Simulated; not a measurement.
Correlation energies from several functionals, in hartree. Species: Tc14+ [Ar] 3d10 4s1; Rf3+ [Rn] 5f14 7s1. Calculated with a radial shooting solver on a logarithmic mesh with Libxc functionals: non-relativistic Kohn-Sham, exchange-only B88, spin-polarised, spherical densities, point nucleus. Every spin shell is full or empty, so the densities are truly spherical. Functionals are evaluated on that one density, not self-consistently.

| functional | Tc14+ | Rf3+ |
|---|---|---|
| PW92 | -3.0954 | -11.072 |
| VWN5 | -3.1091 | -11.115 |
| PZ | -3.0962 | -11.086 |
| Wigner | -1.5646 | -5.4866 |
| PBEsol | -1.7884 | -7.4137 |
| PW91 | -1.7235 | -7.1299 |
| AM05 | -2.8704 | -10.495 |
| OP (B88) | -1.5080 | -5.5961 |
| TPSS | -1.5633 | -6.6591 |
| SCAN | -1.5537 | -6.7314 |
| r2SCAN | -1.5661 | -6.7328 |

Cost: of two timed runs behind this, the shorter took 0.22 s of wall time and the longer 0.5 s, on one thread (processor not recorded).
